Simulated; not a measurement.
Values are calculated unless marked as measured or tabulated.
Species: No75+. Configuration: [Ar] 3d7 4s2 (not the ground configuration).

Level of theory: Dirac Kohn-Sham, PBE, spin-unpolarised, spherical densities, finite nucleus; open shells fill j = l - 1/2 first; Fermi nuclear charge, rms radius 5.9 fm (estimated from 0.836 A^(1/3) + 0.57 fm) (a radial shooting solver on a logarithmic mesh with Libxc functionals).

Energy parts (eV):
| part | energy |
|---|---|
| total | -836602.78 |
| kinetic | 1136370.26 |
| electron-nucleus | -2068346.54 |
| Hartree | 105099.16 |
| exchange-correlation | -9725.65 |

Orbitals (lengths in bohr, moments of r in powers of bohr; r(90%) holds 90 % of the orbital's charge):
\begin{tabular}{lrrrr}
orbital & occ. & eigenvalue (eV) & r(90%) & <1/r> \\ \hline
1s1/2 & 2 & -155242.7 & 0.0218 & 149.4 \\
2s1/2 & 2 & -34731.44 & 0.0762 & 38.93 \\
2p1/2 & 2 & -33883.74 & 0.0652 & 39.02 \\
2p3/2 & 4 & -27351.13 & 0.0805 & 25.82 \\
3s1/2 & 2 & -12802.75 & 0.180 & 14.41 \\
3p1/2 & 2 & -12435.35 & 0.172 & 14.34 \\
3p3/2 & 4 & -10780.71 & 0.197 & 10.80 \\
3d3/2 & 4 & -10250.09 & 0.174 & 10.66 \\
3d5/2 & 3 & -9926.424 & 0.180 & 10.03 \\
4s1/2 & 2 & -6456.393 & 0.339 & 7.040 \\
4p1/2 & 0 & -6292.874 & 0.334 & 6.982 \\
4p3/2 & 0 & -5685.857 & 0.369 & 5.685 \\
4d3/2 & 0 & -5456.547 & 0.354 & 5.581 \\
4d5/2 & 0 & -5333.856 & 0.362 & 5.342 \\
5s1/2 & 0 & -3882.665 & 0.549 & 4.154 \\
\end{tabular}

The highest occupied level is 4s1/2 at -6456.4 eV. The electron density at the nucleus is 1.452e+07 e/bohr^3.

Time and hardware: the calculation behind this needed 0.07 s on one thread (processor not recorded).
